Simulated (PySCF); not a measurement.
# NMR parameters of Ga(NCMe)H3

Ga(NCMe)H3, C2H6GaN.

Bonds: Ga1-N2 2.140 Å, N2-C3 1.152 Å, C3-C4 1.447 Å. Ga1 carries H8, H9, H10; C4 carries H5, H6, H7.

GIAO calculations in PySCF 2.14 on the PBE0-D3(BJ)/def2-SVP structure: isolated species, non-relativistic, equivalent atoms averaged; basis pcSseg-1 (pcSseg-2 on Ga).

(1) Give the isotropic shieldings (ppm) with B3LYP, PBE, PBE0.

(2) And the chemical shifts, against references computed in the same way?

(3) Which part of the shielding of Ga1 depends on the functional?

(4) What couplings does PBE/pcJ-1 (pcSseg-1 on Ga) (spin–dipole term only in couplings to heteroatoms) give?

Results:

(1) 
```
             atoms                       environment  B3LYP    PBE   PBE0
               Ga1               Ga bonded to N, 3 H   1519   1486   1541
                N2          nitrogen bonded to C, Ga    6.8   11.3   11.0
                C3             carbon bonded to C, N   56.4   59.4   60.1
                C4           carbon bonded to C, 3 H  178.4  179.0  183.0
         H8/H9/H10      hydrogen on a Ga bonded to N  27.06  26.68  26.92
          H5/H6/H7  hydrogen on a carbon bonded to C  29.28  29.12  29.16
HOMO–LUMO gap (eV)                                 –   6.35   4.55   6.81
```

(2) 
```
    atoms       nucleus, reference  B3LYP    PBE   PBE0
      Ga1  $^{71}$Ga, [Ga(H2O)6]3+    280    262    276
       N2            $^{15}$N, NH3  256.7  253.8  254.7
       C3            $^{13}$C, TMS  122.8  120.7  124.3
       C4            $^{13}$C, TMS    0.8    1.0    1.5
H8/H9/H10             $^{1}$H, TMS   4.32   4.52   4.35
 H5/H6/H7             $^{1}$H, TMS   2.10   2.07   2.11
```

(3) Diamagnetic: B3LYP 2639, PBE 2640, PBE0 2640 ppm; paramagnetic: B3LYP -1120, PBE -1154, PBE0 -1099 ppm. The diamagnetic part, set mainly by inner electrons, hardly moves; the paramagnetic part goes with low-lying magnetically allowed excitations and carries the spread.

(4) $^{1}J$(C4,H5) = 131.9, $^{1}J$(C3,C4) = 62.1, $^{1}J$(N2,C3) = -27.4, $^{2}J$(H5,H6) = -16.2, $^{2}J$(H8,H9) = 13.9, $^{2}J$(C3,H5) = -8.5, $^{2}J$(N2,H8) = -3.7, $^{2}J$(N2,C4) = 2.1, $^{3}J$(C3,H8) = 3.0 Hz (averaged over equivalent pairs; isotopes $^{13}$C, $^{1}$H, $^{15}$N).

Relativistic effects, spin–orbit coupling among them, are left out; they matter for Ga and for the light atoms bonded to it. Experimental scales use liquid or dissolved standards, which lie at an offset from isolated NH3 (liquid NH3: subtract about 20 ppm). Unscaled 15N shifts of sp2 nitrogen come out 20 to 40 ppm too high even then.

Wall time of the runs with 10 atoms in the input: B3LYP/pcSseg-1 Ga:pcSseg-2 NMR shielding, 26 s; PBE/pcSseg-1 Ga:pcSseg-2 NMR shielding, 44 s; PBE/pcJ-1 Ga:pcSseg-1 indirect spin-spin coupling, 50 s; PBE0/pcSseg-1 Ga:pcSseg-2 NMR shielding, 57 s. They ran on one thread of Intel Xeon at 2.5 GHz. The times give a sense of scale, and aren't a controlled comparison. The hosts were shared with other jobs, which can slow a run.
